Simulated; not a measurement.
Reactions of C₂H₇BFNSi, SMILES `BC=C[SiH](N)F`.

Calculated with an electronic-structure code (gas phase, PBE0-D4/def2-TZVP geometries, no zero-point term in ΔE). CBS: MP2 limit from def2 TZ/QZ plus the TZ coupled-cluster correction, frozen cores. This one scheme is used for every species. Double bonds are as drawn, so ΔE can hold a change between cis and trans. DFT in def2-TZVPP. B3LYP here is the variant with VWN-RPA as its local correlation; programs differ in this. def2 core potentials past Kr. For Sb, Se outer-core shells are correlated without core-valence functions, which leaves a few kJ/mol of doubt a bond. Scalar relativity is left out up to krypton. Each species was taken in one conformer, which may not be the lowest.

| reaction | CCSD(T)/CBS(def2) (kJ/mol) |
| --- | --- |
| `B/C=C\[SiH](N)F` + `O[SiH3]` → `B/C=C/O[SiH3]` + `N[SiH2]F` | 38 |
| `B/C=C\[SiH](N)F` + `[OH][SbH2]` → `N[SiH](F)[O][SbH2]` + `BC=C` | ? |
| `B/C=C\[SiH](N)F` + CH₃SH → `CS[SiH](N)F` + `BC=C` | ? |
| `B/C=C\[SiH](N)F` + H₂Se → `N[SiH](F)[SeH]` + `BC=C` | -68 |
| `B/C=C\[SiH](N)F` + H₂ → `BC=C` + `N[SiH2]F` | -24 |
| `B/C=C\[SiH](N)F` + `OCF` → `N[SiH](F)OCF` + `BC=C` | -114 |
| `B/C=C\[SiH](N)F` + `O[SiH3]` → `N[SiH](F)[SiH2]O` + `BC=C` | 14 |

(1) Fill in the missing values. (Best estimate.)

Largest T1 diagnostic: 0.014, for `[OH][SbH2]`.

## Answers

(1) Computed: `B/C=C\[SiH](N)F` + `[OH][SbH2]` → `N[SiH](F)[O][SbH2]` + `BC=C`: -139.8 kJ/mol; `B/C=C\[SiH](N)F` + CH₃SH → `CS[SiH](N)F` + `BC=C`: -71.5 kJ/mol.

Wall times of runs on species here (2 to 13 atoms): PBE0-D4/def2-TZVPP single point (15 runs), 0.05 to 3.9 s each; PBE0-D4/def2-TZVP relaxation (15 runs), 0.15 to 73 s each; CCSD(T)/def2-TZVPP single point (15 runs), 0.1 s to 15 min each; PBE0-D4/def2-TZVP vibrational analysis (11 runs), 0.15 s to 3.2 min each. They ran on 2 to 4 threads of various AMD EPYC, Arm Neoverse and Intel Xeon processors (where recorded). Some hosts were shared with other jobs. The program was a development build.
